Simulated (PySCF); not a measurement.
GeH5Si, SMILES [SiH2][GeH3] (connectivity only; charge and spin as stated), charge +1, multiplicity 1. Heavy atoms are numbered as in [SiH2:1][GeH3:2]. Hydrogens are named by the atom that carries them.

Geometry optimised at B3LYP-D3(BJ)/def2-TZVP. The multiplicity is an assumed one; other spin states were not compared. The isomer is the one that the SMILES or the coordinates give; other isomers of the formula were not compared.

Level of theory: PBE/def2-TZVPD (PySCF).

Mulliken values depend strongly on the basis, most of all with diffuse functions as here. ESP charges are fitted to the potential on shells at 1.4 to 2.0 van der Waals radii. Atomic charges (e), one atom of each kind:

| atom | meta-Löwdin | ESP fit | IAO | Mulliken |
|---|---|---|---|---|
| Si1 (SiH2) | 0.67 | … | 0.73 | 0.44 |
| Ge2 (GeH3) | 0.19 | … | 0.27 | -0.10 |
| H on Si1 | 0.01 | … | -0.02 | 0.12 |
| H on Ge2 | 0.04 | … | 0.02 | 0.14 |

Problem. Complete the blanks. (An estimate is asked for; the answer gives what the named calculation found.)

Solution. 
- Si1 (SiH2), ESP fit: 0.59
- Ge2 (GeH3), ESP fit: 0.19
- H on Si1, ESP fit: 0.03
- H on Ge2, ESP fit: 0.06
